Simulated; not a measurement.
Gas-phase electronic energies from the program, PBE0-D4/def2-TZVP geometries. CCSD(T)/CBS is the MP2 limit (def2-TZVPP, def2-QZVPP) plus CCSD(T) − MP2 in def2-TZVPP, frozen cores. DFT in def2-TZVPP. B3LYP here is the variant with VWN-RPA as its local correlation; programs differ in this. One conformer a species, not always the lowest.

Consider the formal exchange of groups at the Al–C bond: `B[C](=C)[AlH2]` + `BCBN` → `B[CH]([AlH2])BN` + `BC=C`.

```tsv
level	ΔE (kJ/mol)	difference from CCSD(T)/CBS
PBE-D4	-67.9	-13.0
B3LYP-D4	-50.7	4.2
ωB97M-V	-57.3	-2.4
B2PLYP	-49.4	5.5
PBE0	-62.5	-7.6
MP2/def2-TZVPP	-55.0	-0.1
SCS-MP2/def2-TZVPP	-48.5	6.4
CCSD(T)/def2-TZVPP	-53.6	1.3
HF/def2-QZVPP	-24.2	30.7
HF/CBS(def2)	-24.3	30.6
CCSD(T)/CBS	-54.9	0
```

Largest T1 diagnostic among the species: 0.013.

From PBE to PBE0 (25 % exact exchange), in def2-TZVPP and without D4, ΔE moves by +3.5 kJ/mol. In def2-TZVPP, CCSD(T) changes the Hartree–Fock value by −29.7 kJ/mol (the triples alone add −4.5 kJ/mol) and MP2 changes it by −31.1 kJ/mol.

CCSD(T)/CBS has its own doubt, a few kJ/mol and more with outer-core shells, so smaller differences from it don't rank the levels.

Wall times of runs on species here (8 to 13 atoms): PBE0-D4/def2-TZVPP single point (4 runs), 2 to 5.5 s each on 2 to 4 threads; PBE0-D4/def2-TZVP vibrational analysis (3 runs), 58 s to 2.8 min each on 2 threads. They ran on AMD EPYC 7R43 or Arm Neoverse V1 (where recorded). Some hosts were shared with other jobs. The program was a development build.
